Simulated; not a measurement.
Consider the ligand exchange at the Si–C bond: `CC(F)[SiH2]N` + `N[SiH](N)F` → `N[SiH2]N[SiH](N)F` + `CCF`.

Computed with an electronic-structure code on PBE0-D4/def2-TZVP structures; ΔE is electronic, products minus reactants. CCSD(T)/CBS adds triple-zeta CCSD(T) − MP2 to the extrapolated MP2 energy (def2 sets, frozen cores). DFT in def2-TZVPP. One conformer a species, not always the lowest.

```tsv
level	ΔE (kJ/mol)
r2SCAN-D4	-93.7
PBE0-D4	-92.7
ωB97X-V	-92.5
B2PLYP	-94.8
MP2/def2-QZVPP	-99.0
SCS-MP2/def2-QZVPP	-98.2
HF/CBS(def2)	-101.5
CCSD/CBS(def2)	-95.0
```

What does CCSD(T)/CBS give? (Estimate.)

Computed: -94.9 kJ/mol. The listed levels differ from it by 1.2, 2.2, 2.4, 0.1, -4.1, -3.3, -6.6, -0.1 kJ/mol.

Largest T1 diagnostic among the species: 0.011.

From PBE to PBE0 (25 % exact exchange), in def2-TZVPP and without D4, ΔE moves by −5.1 kJ/mol. The D4 term adds −5.3 kJ/mol with B3LYP and −3.1 kJ/mol with PBE0; it sums over pairs of atoms, weighted by their polarisabilities, and B3LYP, whose exchange is more repulsive, gets the larger term.

B3LYP here is the variant with VWN-RPA as its local correlation; programs differ in this.

CCSD(T)/CBS has its own doubt, a few kJ/mol and more with outer-core shells, so smaller differences from it don't rank the levels.

Wall times of runs on species here (8 to 14 atoms): PBE0-D4/def2-TZVPP single point (4 runs), 1.6 to 3.5 s each on 2 to 4 threads, plus one NVIDIA H100 GPU for one of the runs; PBE0-D4/def2-TZVP vibrational analysis (2 runs), 30 s to 1.8 min each on 2 threads. They ran on AMD EPYC 7R13 or Arm Neoverse V1 (where recorded). Some hosts and some GPUs were shared, so the times are rough. The program was a development build.
